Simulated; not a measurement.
A set of 12 reactions (ligand exchange), with CCSD(T)/CBS values in kJ/mol:

| reaction | ΔE |
| --- | --- |
| `F[CH2][AlH][O][SiH3]` + `C[O][In]([OH])[OH]` → `C[O][In]([OH])[O][SiH3]` + `[OH][AlH][CH2]F` | 3.8 |
| `[NH2][Sc]([O][SiH3])[O][SiH3]` + `NB[SeH]` → `[SiH3]NB[SeH]` + `[NH2][Sc]([OH])[O][SiH3]` | 69.6 |
| `B/C=C(/O)F` + `OC(F)Cl` → `BOC(F)Cl` + `C=C(O)F` | -72.6 |
| `B[SiH2]Cl` + `[OH][GaH2]` → `B[O][GaH2]` + `[SiH3]Cl` | -154.6 |
| `B/C=C(/O)F` + `OCO` → `BOCO` + `C=C(O)F` | -86.4 |
| `[NH2][GeH2][S]CF` + `C=N` → `C=[N][GeH2][NH2]` + `FCS` | 48.7 |
| `[CH3][Sn][NH2]` + CH₃OH → `C[O][Sn][NH2]` + CH₄ | -99.1 |
| `CN(C)[SiH3]` + `C[O][Ga]([OH])[Br]` → `C[O][Ga]([Br])[O][SiH3]` + `CNC` | -54.4 |
| `N[Si@H](Cl)[Si@@H](N)F` + `N[SiH](F)S` → `N[Si@H](F)S[Si@@H](N)Cl` + `N[SiH2]F` | -78.3 |
| `C/C(F)=[CH]\[ZnH]` + CH₃NH₂ → `C[NH][ZnH]` + `C=C(C)F` | -14.9 |
| `O[SiH2]/C(O)=C\Cl` + `O[SiH2]S` → `O[SiH2]O[SiH2]S` + `O/C=C\Cl` | -140.0 |
| `[F][Zn][Br]` + CH₃SH → `C[S][Zn][F]` + HBr | 61.8 |

Program: an electronic-structure code. Geometries: PBE0-D4/def2-TZVP. ΔE: electronic, gas phase. CBS: MP2 limit from def2 TZ/QZ plus the TZ coupled-cluster correction, frozen cores. This one scheme is used for every species. Double bonds are as drawn, so ΔE can hold a change between cis and trans. DFT in def2-TZVPP. B3LYP here is the variant with VWN-RPA as its local correlation; programs differ in this. def2 core potentials past Kr. For Br, Ga, Ge, In, Sc, Se, Sn outer-core shells are correlated without core-valence functions, which leaves a few kJ/mol of doubt a bond. Scalar relativity is left out up to krypton. Each species was taken in one conformer, which may not be the lowest.

Question: Give the mean, mean absolute and largest difference (level minus CCSD(T)/CBS, kJ/mol) for: PBE-D4, r2SCAN-D4, B3LYP-D4, ωB97X-V, ωB97M-V, r2SCAN, B3LYP, HF/def2-TZVPP, CCSD/def2-TZVPP, CCSD(T)/def2-TZVPP, HF/def2-QZVPP, MP2/def2-QZVPP, SCS-MP2/def2-QZVPP, HF/CBS(def2). (Estimate.)

Answer: The calculation gave: 
| level | mean | mean absolute | largest |
| --- | --- | --- | --- |
| PBE-D4 | 5.3 | 8.9 | 16.0 |
| r2SCAN-D4 | 1.8 | 4.4 | 13.7 |
| B3LYP-D4 | -0.6 | 3.2 | -8.0 |
| ωB97X-V | 0.7 | 1.7 | 4.8 |
| ωB97M-V | 0.3 | 2.6 | -7.0 |
| r2SCAN | 2.0 | 4.3 | 13.7 |
| B3LYP | 0.2 | 4.2 | 12.3 |
| HF/def2-TZVPP | -3.2 | 10.7 | 23.9 |
| CCSD/def2-TZVPP | -0.7 | 2.8 | 6.2 |
| CCSD(T)/def2-TZVPP | -0.4 | 1.8 | -4.8 |
| HF/def2-QZVPP | -3.7 | 11.6 | 25.4 |
| MP2/def2-QZVPP | -1.6 | 3.0 | -10.9 |
| SCS-MP2/def2-QZVPP | -2.5 | 3.1 | -9.0 |
| HF/CBS(def2) | -3.8 | 11.7 | 25.6 |

The largest T1 diagnostic in the set is 0.017, for `C[O][In]([OH])[OH]` (customary mark 0.02).

CCSD(T)/CBS is a level of theory with its own doubt, and the functionals carry their triple-zeta basis error, so these figures describe this set and don't rank the functionals.

Wall times of runs on species here (2 to 14 atoms): PBE-D4/def2-TZVPP single point (46 runs), 0.3 to 13 s each on 2 to 4 threads, plus one NVIDIA H100 GPU for 5 of the runs; B97M-V/def2-TZVPP single point (36 runs), 0.9 to 25 s each on 2 to 4 threads, plus one NVIDIA H100 GPU for 3 of the runs; CCSD(T)/def2-QZVPP single point (8 runs), 3.1 to 87 s each on 2 to 4 threads, plus one NVIDIA H100 GPU for 2 of the runs; PBE0-D4/def2-TZVP vibrational analysis (34 runs), 1.7 s to 9.2 min each on 2 to 4 threads, plus one NVIDIA H100 GPU for 3 of the runs. They ran on various AMD EPYC, Arm Neoverse and Intel Xeon processors (where recorded). Some hosts and some GPUs were shared with other jobs. The program was a development build.
